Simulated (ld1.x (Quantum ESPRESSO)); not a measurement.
**Building the ultrasoft potential for beryllium (Be) (PBE, scalar-relativistic).**

Be (Z = 4), ultrasoft, made with ld1.x (Quantum ESPRESSO) 7.5 (PBE, scalar-relativistic). Core none, reference 1s2 2s2 2p0. Waves: 1s (bound): rcut 0.75, rcutus 0.95 bohr; 2s (bound): rcut 0.75, rcutus 0.95 bohr; 2p (bound, empty): rcut 3.95, rcutus 4.85 bohr; 2p channel at 0.15 Ry: rcut 3.95, rcutus 4.85 bohr; 3d channel at 0.05 Ry: rcut 3.85, rcutus 4.45 bohr; 3d channel at 1.95 Ry: rcut 3.85, rcutus 4.45 bohr. Local part: all-electron potential smoothed inside 0.95 bohr (lloc = -1). Core correction: none. Augmentation charge: built from norm-conserving waves at rcut, not smoothed further.

All-electron outer shells of the reference configuration (PBE, scalar-relativistic, ld1.x):

| shell | level (eV) | outermost node (bohr) | outermost maximum (bohr) |
| --- | --- | --- | --- |
| 1s | -106.21 | – | 0.27 |
| 2s | -5.61 | 0.59 | 2.04 |
| 2p | -2.02 | – | 2.28 |

Results:

```json
{"Configuration tests": "1 of 7 tests not solved or not reliable; not counted: 1s1 2s2 2p0 (solver errors, printed error -18.3 eV)", "Lowest eigenvalue of the overlap operator": "-48.25 (p channel); it is negative, so in a basis up to 400 Ry S is not positive definite and the file is unfit for use"}
```

A Bessel basis up to 400 Ry misses an occupied level by 3.68 Ry, so cutoffs and ghosts were not judged. Its overlap operator is not positive definite in a basis up to 400 Ry (lowest eigenvalue p -48.25), so the file is unfit for use: the generalised eigenproblem breaks down once the basis is large enough, and its test numbers describe a broken file. The potential misses its own reference levels by up to 4.8 eV, so it is not fit for use.

Generation and tests took about 1.4 s on one core of a shared server CPU.
